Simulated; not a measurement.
Results of a calculation; reference values are marked as such.
Valence configurations of Bh2+ (all share [Rn]). Level of theory: Dirac Kohn-Sham, LDA (Slater exchange, Perdew-Wang correlation), spin-unpolarised, spherical densities, point nucleus; open shells fill j = l - 1/2 first (a radial shooting solver on a logarithmic mesh with Libxc functionals). Energies are relative to 5f14 6d4 7s1; eigenvalues in eV.

valence           E (eV)  e(5f5/2)  e(5f7/2)  e(6d3/2)  e(6d5/2)  e(7p1/2)
5f14 6d4 7s1       0.000   -55.694   -51.601   -22.530         -         -
5f14 6d3 7s2      -0.081   -57.946   -53.848   -23.975         -         -
5f13 6d4 7s2      31.934   -63.806   -59.582   -25.413         -         -
5f14 6d3 7s1 7p1   6.763   -59.031   -54.932   -24.835         -   -17.530
5f13.5 6d4.5 7s1  16.098   -58.799   -54.642   -23.344   -21.277         -
5f14 6d3.5 7s1.5  -0.110   -56.807   -52.712   -23.246         -         -
5f13 6d4 7s1 7p1  38.992   -64.878   -60.652   -26.275         -   -17.917
5f13 6d3 7s2 7p1  40.571   -67.294   -63.061   -27.817         -   -18.580
5f14 6d5           2.481   -53.989   -49.900   -21.389   -19.509         -
5f14 6d4 7p1       6.630   -56.785   -52.691   -23.401         -   -16.878

NIST lists [Rn] 5f14 6d4 7s1 as the ground configuration; this level of theory puts 5f14 6d3.5 7s1.5 lower, by 0.110 eV. The energies are those of spherical spin-averaged densities, not of single terms.

Run times: 10 timed runs behind this took 0.25 to 0.27 s of wall time each (median 0.26 s), on one thread (processor not recorded).
